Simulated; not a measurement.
The cluster SnGe₅. The state is a singlet with charge 0. Geometry r2SCAN-D4/def2-SVP, basis def2-TZVP.

```xyz
6

Ge    0.1122    0.0277    2.0118
Ge    1.6189    1.3378    0.1577
Ge   -0.0326   -0.1526   -2.2117
Ge   -1.5077   -1.4151    0.3753
Ge    0.9216   -1.0528   -0.1505
Sn   -1.1125    1.2550   -0.1828
```

| run | HOMO (eV) | LUMO (eV) |
| --- | --- | --- |
| A | -6.02 | -2.94 |
| B | -5.46 | -3.56 |
| C | -5.32 | -3.35 |
| D | -5.21 | -3.49 |

In the def2 sets Sn takes a core potential; there is no spin–orbit coupling. Another isomer (singlet) lies 0.51 eV lower at PBE0-D4/def2-TZVP; other spin states weren't run for this one.

The runs used B97M-V, PBE, PBE0, r2SCAN. Estimate which is which.

A PBE0 (25 % exact exchange); B r2SCAN (0 % exact exchange); C B97M-V (0 % exact exchange); D PBE (0 % exact exchange). Exact exchange lowers occupied and raises empty levels; among semilocal functionals meta-GGAs tend to open the gap a little, and such runs are hard to tell apart. The gap grows from 1.72 eV (PBE) to 3.08 eV (PBE0). The restricted singlet is unstable towards broken spin symmetry in Hartree–Fock (as tested in another run); at PBE0-D4/def2-TZVP, r2SCAN-D4/def2-TZVP, B97M-V/def2-TZVP, PBE-D4/def2-TZVP this wasn't settled.

Wall-clock times with 6 atoms in the input: PBE-D4/def2-TZVP single point, 18 s; r2SCAN-D4/def2-TZVP single point, 26 s; B97M-V/def2-TZVP single point, 45 s; PBE0-D4/def2-TZVP single point, 49 s. They ran on 4 threads of Intel Xeon at 2.5 GHz. This isn't a like-for-like benchmark. The hosts were shared, so the times are rough. The program was a development build.
